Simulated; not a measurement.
Isolated molecules relaxed with PBE0-D4/def2-TZVP; ΔE leaves out vibrations. CBS: MP2 limit from def2 TZ/QZ plus the TZ coupled-cluster correction, frozen cores. This one scheme is used for every species. Functionals use def2-TZVPP. Each species was taken in one conformer, which may not be the lowest.

`C[SiH2]C(F)S` + PH₃ → `C[SiH2]P` + `FCS`  (ligand exchange at the Si–C bond)

`C[SiH2]C(F)S`:

```xyz
12

C     0.073   -1.506    0.564
Si   -0.757   -0.241   -0.527
C     0.272    1.359   -0.613
F     1.463    1.105   -1.291
S     0.565    2.116    0.983
H     1.112   -1.653    0.258
H     0.056   -1.216    1.616
H    -0.442   -2.466    0.478
H    -0.883   -0.758   -1.917
H    -2.104    0.129   -0.021
H    -0.265    2.129   -1.178
H     0.910    1.001    1.648
```

PH₃:

```xyz
4

P    -0.420   -0.281    0.286
H     0.268   -0.839   -0.823
H     0.780    0.159    0.906
H    -0.628    0.961   -0.369
```

`C[SiH2]P`:

Cartesian coordinates in Å:
```
C -1.402 0.342 -0.495
Si -0.025 -0.361 0.558
P 1.906 0.704 0.071
H -2.356 -0.127 -0.243
H -1.208 0.166 -1.556
H -1.497 1.419 -0.340
H 0.076 -1.833 0.358
H -0.295 -0.113 2.002
H 2.711 -0.209 0.804
H 2.091 0.013 -1.158
```

`FCS`:

Z-matrix (Å, degrees):
```
C
S 1 1.789
F 1 1.375 2 113.1
H 1 1.090 2 110.8 3 121.5
H 1 1.092 2 106.3 3 -118.9
H 2 1.342 1 96.6 3 -76.4
```

CCSD(T)/CBS gives -0.33 eV.

(1) Another level gave -0.33 eV. Which?
A. RPA@PBE/def2-TZVPP
B. BHLYP-D4/def2-TZVPP
C. revPBE/def2-TZVPP
D. PBE-QIDH/def2-TZVPP

Largest T1 diagnostic among the species: 0.013.

## Answers

(1) B. BHLYP-D4 -0.33, PBE-QIDH -0.40, revPBE -0.45, RPA@PBE/def2-TZVPP -0.28 eV.

In def2-TZVPP, CCSD(T) changes the Hartree–Fock value by +0.08 eV (the triples alone add +0.01 eV) and MP2 changes it by +0.07 eV. The D4 term adds +0.05 eV with B3LYP and +0.03 eV with PBE0; it sums over pairs of atoms, weighted by their polarisabilities, and B3LYP, whose exchange is more repulsive, gets the larger term. At CCSD(T), def2-SVP lies +0.05 eV from the extrapolated value and def2-TZVPP +0.01 eV.

B3LYP here is the variant with VWN-RPA as its local correlation; programs differ in this.

CCSD(T)/CBS has its own doubt, a few kJ/mol and more with outer-core shells, so smaller differences from it don't rank the levels.

Wall times of runs on species here (4 to 12 atoms): CCSD(T)/def2-SVP single point (4 runs), 0.2 to 8 s each; PBE0-D4/def2-TZVPP single point (4 runs), 0.65 to 3.4 s each; BHLYP-D4/def2-TZVPP single point (4 runs), 0.65 to 4.6 s each; PBE0-D4/def2-TZVP relaxation (4 runs), 2.5 to 21 s each; CCSD(T)/def2-TZVPP single point (4 runs), 1 to 90 s each; PBE0-D4/def2-TZVP vibrational analysis (4 runs), 8.5 s to 3.7 min each. They ran on 2 to 4 threads of Arm Neoverse V1 or Intel Xeon Platinum 8559C (where recorded). Some hosts were shared, and the program was a development build.
